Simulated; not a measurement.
C24H66O20Sn12²⁺ (started as a model of: [(RSn)12O14(OH)6]2+, R = Et). Total charge 2; singlet. Geometry r2SCAN-D4/def2-SVP, basis def2-SVP.

```xyz
122

Sn   -1.945   -2.807    0.645
Sn   -3.292   -0.218   -1.081
Sn   -2.663    0.104    2.235
Sn   -0.898    1.313   -2.827
Sn    0.140    1.858    2.656
Sn    1.331   -2.960    0.040
Sn    0.898   -1.312    2.826
Sn   -0.139   -1.858   -2.656
Sn   -1.331    2.960   -0.040
Sn    1.945    2.807   -0.646
Sn    3.293    0.218    1.080
Sn    2.663   -0.103   -2.235
O    -1.928   -0.713    0.442
O    -0.052   -2.693    1.616
O    -0.545   -2.954   -0.960
O    -1.771   -0.593   -2.527
O    -2.333    1.673   -1.301
O    -0.706   -0.043    3.067
O    -1.755    1.966    1.723
O     0.706    0.043   -3.067
O     0.052    2.693   -1.616
O     1.771    0.593    2.526
O     0.545    2.954    0.960
O     2.333   -1.672    1.300
O     1.756   -1.965   -1.723
O     1.928    0.713   -0.442
O    -3.541   -2.334   -0.727
O    -2.913   -2.029    2.404
O    -4.205    0.419    0.766
O     3.542    2.335    0.727
O     2.911    2.030   -2.405
O     4.205   -0.417   -0.767
C    -2.405   -4.890    0.932
C    -3.875   -5.169    1.216
C    -4.992    0.046   -2.375
C    -6.291   -0.511   -1.809
C    -3.787    0.668    3.981
C    -3.154    0.207    5.288
C    -1.545    2.285   -4.624
C    -2.110    3.670   -4.331
C     0.271    2.961    4.491
C     0.905    2.125    5.597
C     2.154   -4.937   -0.066
C     1.929   -5.554   -1.442
C     1.545   -2.285    4.624
C     2.111   -3.670    4.330
C    -0.271   -2.960   -4.491
C    -0.908   -2.126   -5.597
C    -2.154    4.937    0.066
C    -1.928    5.555    1.442
C     2.406    4.891   -0.931
C     3.875    5.169   -1.218
C     4.992   -0.046    2.375
C     6.290    0.516    1.810
C     3.788   -0.668   -3.980
C     3.150   -0.217   -5.289
H    -3.972   -2.958   -1.328
H    -3.326   -2.523    3.124
H    -5.008    0.946    0.872
H     3.972    2.958    1.328
H     3.335    2.523   -3.120
H     5.007   -0.948   -0.871
H    -2.056   -5.391    0.015
H    -1.752   -5.220    1.756
H    -4.050   -6.250    1.338
H    -4.222   -4.678    2.139
H    -4.530   -4.821    0.401
H    -5.051    1.129   -2.569
H    -4.708   -0.442   -3.322
H    -7.118   -0.376   -2.524
H    -6.220   -1.588   -1.588
H    -6.586   -0.010   -0.874
H    -3.881    1.766    3.930
H    -4.794    0.244    3.836
H    -3.775    0.506    6.148
H    -3.044   -0.889    5.332
H    -2.151    0.638    5.434
H    -0.669    2.317   -5.291
H    -2.287    1.613   -5.083
H    -2.442    4.153   -5.264
H    -2.979    3.624   -3.656
H    -1.357    4.329   -3.869
H     0.846    3.873    4.267
H    -0.758    3.270    4.731
H     0.957    2.706    6.532
H     0.322    1.215    5.810
H     1.930    1.815    5.341
H     3.222   -4.844    0.187
H     1.671   -5.512    0.740
H     2.354   -6.570   -1.480
H     0.857   -5.636   -1.684
H     2.410   -4.965   -2.238
H     2.287   -1.612    5.083
H     0.669   -2.317    5.291
H     2.443   -4.152    5.263
H     1.359   -4.328    3.868
H     2.981   -3.622    3.656
H     0.759   -3.268   -4.733
H    -0.844   -3.874   -4.267
H    -0.959   -2.707   -6.531
H    -1.933   -1.818   -5.340
H    -0.327   -1.214   -5.809
H    -1.672    5.512   -0.741
H    -3.222    4.844   -0.186
H    -2.353    6.570    1.480
H    -2.409    4.966    2.238
H    -0.856    5.637    1.683
H     1.750    5.222   -1.753
H     2.059    5.391   -0.012
H     4.050    6.251   -1.338
H     4.531    4.819   -0.406
H     4.219    4.682   -2.144
H     4.707    0.438    3.323
H     5.053   -1.130    2.565
H     7.118    0.378    2.525
H     6.585    0.020    0.873
H     6.217    1.593    1.595
H     4.793   -0.236   -3.839
H     3.891   -1.765   -3.925
H     3.773   -0.515   -6.148
H     2.151   -0.657   -5.432
H     3.032    0.878   -5.336
```

| run | HOMO (eV) | LUMO (eV) |
| --- | --- | --- |
| A | -11.64 | -6.25 |
| B | -10.39 | -7.00 |
| C | -11.14 | -6.58 |
| D | -10.68 | -6.86 |

In the def2 sets Sn takes a core potential; there is no spin–orbit coupling. Single mean-field runs in def2-SVP are fitted with def2-universal-jkfit.

Problem. The runs used PBE, PBE0, r2SCAN, r2SCANh. Estimate which is which.

Solution. A PBE0 (25 % exact exchange); B PBE (0 % exact exchange); C r2SCANh (10 % exact exchange); D r2SCAN (0 % exact exchange). Exact exchange lowers occupied and raises empty levels; among semilocal functionals meta-GGAs tend to open the gap a little, and such runs are hard to tell apart. The gap grows from 3.39 eV (PBE) to 5.39 eV (PBE0).

Time and hardware: 4 timed runs behind this (inputs of 122 atoms) needed 11 to 23 s of wall time each, on one NVIDIA H100 GPU, with 11 threads of AMD EPYC 7R13. Of these: r2SCAN-D4/def2-SVP single point, 11 s. Launch command: `dft run in.yaml --threads 11 --pin off --events-out ev --progress --plain --max-ram 174080MiB --backend cuda --devices 0, --max-vram 75GiB`. The hosts were shared, so the times are rough. The program was a development build.
